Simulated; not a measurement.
Gas-phase reaction R1 + R2 → P1, each structure at its B3LYP-D3(BJ)/def2-TZVP stationary point, reached from a drawn start; harmonic modes at that level show minima.
R1, H2O (SMILES O) (charge 0, multiplicity 1):
```xyz
3

O      0.0000     0.0000     0.3896
H      0.0000     0.7650    -0.1949
H      0.0000    -0.7650    -0.1949
```
R2, CH5O2 (SMILES C[O].O) (charge 0, multiplicity 2):
```xyz
8

C     -0.7221    -0.4748    -0.8995
O     -0.7118     0.8452    -0.5496
H      0.2808    -0.9198    -0.8342
H     -1.3047    -0.9898    -0.1099
H     -1.2047    -0.6685    -1.8639
O      1.2928     0.3553     1.4395
H      0.6393     0.8020     0.8787
H      1.7306     1.0505     1.9389
```
P1, CH7O3 (SMILES C[O].O.O) (charge 0, multiplicity 2, Z-matrix in Å and degrees):
```
C
O 1 1.3581
H 1 1.0954 2 113.89
H 1 1.1019 3 111.99 2 -128.30
H 1 1.1176 3 109.83 4 -113.14
O 5 2.1458 1 148.04 3 171.29
H 6 0.9620 5 124.04 1 138.12
H 6 0.9774 7 105.71 5 101.09
O 8 1.8478 6 162.42 7 -116.32
H 9 0.9619 8 123.90 6 -120.62
H 9 0.9768 10 106.60 8 -113.65
```

P less R. No zero-point or thermal terms; singlets are restricted closed shells; open shells are unrestricted. One arrangement of each flexible species, with no search for the lowest. No counterpoise correction.

Frozen-core correlation throughout. CBS: X⁻³ extrapolation of the correlation energy, Hartree–Fock from the larger set.

Programs: an electronic-structure code. Each number belongs to the level named beside it.

Task: What reaction energy does MP2/CBS(aug-cc-pVTZ, aug-cc-pVQZ) + ΔCCSD(T)/aug-cc-pVDZ give?

Result: -0.34 eV

Task: Estimate the reaction energy that B3LYP/def2-TZVPPD returns for this input.

Result: -0.31 eV

Task: Give the reaction energy at the level BLYP/def2-TZVPPD.

Result: -0.33 eV
